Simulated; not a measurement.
Kinetic energies: the exact non-interacting value of the Kohn-Sham orbitals and orbital-free approximations, as 100 (|E| - |E exact|)/|E exact|, negative where the magnitude is too small. Species: Sr [Kr] 5s2; B2+ [He] 2s1; Sc3+ [Ar]; Tm23+ [Kr] 4d10. Method: non-relativistic Kohn-Sham, exchange-only LDA, spin-polarised, spherical densities, point nucleus; computed with a radial shooting solver on a logarithmic mesh with Libxc functionals. Every spin shell is full or empty, so the densities are truly spherical. Functionals are evaluated on that one density, not self-consistently.

| functional | Sr | B2+ | Sc3+ | Tm23+ |
|---|---|---|---|---|
| exact (hartree) | 3126.00 | 22.9460 | 755.463 | 12717.0 |
| Thomas-Fermi | -5.77 | -9.99 | -6.91 | -4.98 |
| von Weizsacker | -54.52 | -4.99 | -44.07 | -61.87 |
| TF + vW | +39.71 | +85.02 | +49.03 | +33.15 |
| TF + vW/9 | -0.71 | +0.56 | -0.69 | -0.74 |
| APBEK | +0.12 | +0.33 | +0.15 | +0.01 |
| Perdew 92 | -0.70 | +0.58 | -0.68 | -0.73 |
| Thakkar | -0.49 | +0.59 | -0.26 | -0.76 |
| PG1 | +16.80 | +48.81 | +22.03 | +13.56 |
| DePristo-Kress | -0.08 | -0.12 | -0.01 | -0.22 |
| Ernzerhof | -0.39 | +3.35 | -0.17 | -0.48 |

Run times: 4 timed runs behind this needed 0.11 to 0.27 s of wall time each, on one thread (processor not recorded).
